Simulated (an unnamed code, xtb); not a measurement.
Species: CH3F2In, charge 0, multiplicity 1. SMILES: [F][In]([CH3])[F]

Atoms: C1, In2, F3, F4, H5, H6, H7. Bonds: C1-In2, C1-H5, C1-H6, C1-H7, In2-F3, In2-F4.

Optimised bond lengths (Å) and angles (degrees) at several levels: GFN1-xTB with xtb; HF/def2-TZVP with the unnamed code; wB97X-V/def2-TZVP with the unnamed code.

```
coordinate  GFN1-xTB  HF/def2-TZVP  wB97X-V/def2-TZVP
----------  --------  ------------  -----------------
C1-In2         2.164         2.139                  …
C1-H5          1.086         1.081                  …
C1-H7          1.086         1.082                  …
In2-F3         1.917         1.927                  …
In2-C1-H5      108.8         109.7                  …
In2-C1-H6      108.8         109.6                  …
```

Task: Fill in the missing entries.

Result: 
- C1-In2, wB97X-V/def2-TZVP: 2.111
- C1-H5, wB97X-V/def2-TZVP: 1.090
- C1-H7, wB97X-V/def2-TZVP: 1.091
- In2-F3, wB97X-V/def2-TZVP: 1.942
- In2-C1-H5, wB97X-V/def2-TZVP: 109.6
- In2-C1-H6, wB97X-V/def2-TZVP: 109.5
